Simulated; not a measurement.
The numbers below are computed, except where a source is named.
At+, 84 electrons, occupied as [Hg] 6p4. Level of theory: scalar-relativistic Kohn-Sham, PBEsol, spin-polarised, spherical densities, finite nucleus; open shells are filled with parallel spins first (spin-orbit coupling, left out, can overturn this in heavy ions); Fermi nuclear charge, rms radius 5.5391 fm (a radial shooting solver on a logarithmic mesh with Libxc functionals).

Unscreened Slater integrals over Kohn-Sham orbitals (hartree). They are taken over the spin-up orbitals.

integral      value
F0(6p,6p)   0.36654
F2(6p,6p)   0.19946
F0(6p,6s)   0.40579
G1(6p,6s)   0.24972
F0(6p,5d)   0.45190
F2(6p,5d)   0.14153
G1(6p,5d)  0.049407
G3(6p,5d)  0.043477
F0(6s,6s)   0.46750
F0(6s,5d)   0.55399
G2(6s,5d)   0.10725
F0(5d,5d)   0.80232
F2(5d,5d)   0.42212
F4(5d,5d)   0.28391

Derived for the open shells (J is the average intra-shell exchange parameter used in DFT+U). 6p: J = F2/5 = 0.03989 hartree.

The run behind this needed 0.26 s on one thread (processor not recorded).
